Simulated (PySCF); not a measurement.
H₈Al₂N₂, singlet, at a GFN2-xTB geometry (such geometries of metal compounds can be far from the true shape); PBE/6-31G, IEF-PCM(2-propanol) in PySCF.

The PySCF input:
```python
from pyscf import gto, scf, dft, solvent

mol = gto.Mole()
mol.atom = '''
    Al    1.39926177   -0.05588989   -0.08918083
    Al   -1.40132529    0.05348279   -0.04937024
    N     0.05447856    1.37220537    0.06255036
    H     0.07705275    2.17773218   -0.56245026
    H     0.08317259    1.76213278    1.00985407
    H     2.24037918   -0.06512622    1.21421732
    H     2.02011384   -0.10534525   -1.50230622
    N    -0.05188243   -1.36917698    0.11176156
    H    -0.09263722   -2.19591149   -0.48393796
    H    -0.05215934   -1.72595576    1.07246957
    H    -2.20327031    0.10841378    1.27738418
    H    -2.06399861    0.05415358   -1.44425021
'''
mol.basis = '6-31g'
mol.verbose = 3
mol.build()

mf = dft.RKS(mol)
mf.xc = 'pbe'
mf = mf.PCM()
mf.with_solvent.method = 'IEF-PCM'
mf.with_solvent.eps = 19.264
mf.kernel()
mf.analyze()
```

### Question
What does PySCF print? Leave out banner, timings and long lists.

### Answer

```
WARN: PCM is an experimental feature. It is still in testing.
Features and APIs may be changed in the future.

converged SCF energy = -598.784548950306
**** MO energy ****
MO #1   energy= -55.3612248093143  occ= 2
MO #2   energy= -55.3612154920842  occ= 2
MO #3   energy= -13.9956394668027  occ= 2
MO #4   energy= -13.9956183087187  occ= 2
MO #5   energy= -3.91405033581579  occ= 2
MO #6   energy= -3.91403406143714  occ= 2
MO #7   energy= -2.51714070113926  occ= 2
MO #8   energy= -2.51711291981201  occ= 2
MO #9   energy= -2.51707548635241  occ= 2
MO #10  energy= -2.51681218086963  occ= 2
MO #11  energy= -2.51506063808557  occ= 2
MO #12  energy= -2.51502843275429  occ= 2
MO #13  energy= -0.784288425390594 occ= 2
MO #14  energy= -0.767927974860701 occ= 2
MO #15  energy= -0.450626082511762 occ= 2
MO #16  energy= -0.427806760286296 occ= 2
MO #17  energy= -0.427019373084874 occ= 2
MO #18  energy= -0.373463973989082 occ= 2
MO #19  energy= -0.323680939583718 occ= 2
MO #20  energy= -0.308399589693381 occ= 2
MO #21  energy= -0.281704288261945 occ= 2
MO #22  energy= -0.256367319394926 occ= 2
MO #23  energy= -0.252847399703696 occ= 2
MO #24  energy= -0.238337407494836 occ= 2
MO #25  energy= -0.019146641704376 occ= 0
MO #26  energy= 0.00992020739501442 occ= 0
MO #27  energy= 0.0351339983196959 occ= 0
MO #28  energy= 0.045788582980776  occ= 0
MO #29  energy= 0.0612983718365074 occ= 0
MO #30  energy= 0.0829500850782061 occ= 0
MO #31  energy= 0.0953759181030609 occ= 0
MO #32  energy= 0.117159270630165  occ= 0
 ** Mulliken atomic charges  **
charge of    0Al =      0.40712
charge of    1Al =      0.40712
charge of    2N =     -0.60912
charge of    3H =      0.25524
charge of    4H =      0.25177
charge of    5H =     -0.15710
charge of    6H =     -0.14790
charge of    7N =     -0.60917
charge of    8H =      0.25526
charge of    9H =      0.25177
charge of   10H =     -0.15708
charge of   11H =     -0.14791
Dipole moment(X, Y, Z, Debye):  0.01503,  0.01767,  1.00239
```

Despite the heading, `analyze()` by default takes these charges from meta-Löwdin orthogonalised AOs. The plain Mulliken charges are larger: Al +0.73, N −1.06.
